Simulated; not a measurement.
The numbers below are computed, except where a source is named.
Species: neutral einsteinium. Configuration: [Rn] 5f11 7s2 (the NIST ground configuration).

Code: a radial shooting solver on a logarithmic mesh with Libxc functionals. Model: scalar-relativistic Kohn-Sham, LDA (Slater exchange, Perdew-Wang correlation), spin-unpolarised, spherical densities, finite nucleus; Fermi nuclear charge, rms radius 5.85 fm (estimated from 0.836 A^(1/3) + 0.57 fm); hard spherical wall at 15 bohr.

Energy parts (Ry):
part                        energy
total                  -67556.5838
kinetic                 82063.9358
electron-nucleus      -173473.6472
Hartree                 24901.1132
exchange-correlation    -1047.9855

Orbitals (lengths in bohr, moments of r in powers of bohr; r(max) is where P^2 peaks; r(90%) holds 90 % of the orbital's charge):
orbital  occ.  eigenvalue (Ry)  r(90%)    r(max)      <r^2>
1s          2        -10208.02  0.0228  0.007072  0.0002116
2s          2        -1964.614  0.0803   0.04300   0.003129
2p          6        -1587.459  0.0799   0.03757   0.002918
3s          2        -507.3894   0.195    0.1224    0.02007
3p          6        -404.4382   0.207    0.1270    0.02220
3d         10        -324.7818   0.195    0.1041    0.01861
4s          2        -134.5012   0.406    0.2714    0.09120
4p          6        -100.9633   0.446    0.2937     0.1087
4d         10        -70.64990   0.472    0.2962     0.1176
4f         14        -39.77251   0.476    0.2534     0.1117
5s          2        -30.76748   0.814    0.5528     0.3729
5p          6        -20.00342   0.930    0.6185     0.4811
5d         10         -9.66831    1.10    0.6905     0.6523
6s          2         -4.27829    1.82     1.162      1.824
6p          6         -1.82079    2.39     1.419      3.028
5f         11         -0.34711    1.89    0.8478      1.711
7s          2         -0.30902    5.72     3.206      16.85
7p          0         -0.06559    8.87     4.988      39.92
6d          0         -0.05971    6.52     2.417      18.53
6f          0          0.15871    12.2     9.729      93.41

The highest occupied level is 7s at -4.204 eV. Summed over all electrons, <r^2> = 88.46 bohr^2, which gives a Langevin (diamagnetic) susceptibility term of -70.1 x 10^-6 cm^3/mol. The density falls to 0.001 e/bohr^3 at r = 5.02 bohr. The pressure on the wall is 0.0000783 GPa.

Time and hardware: the run behind this took 0.25 s on one thread (processor not recorded).
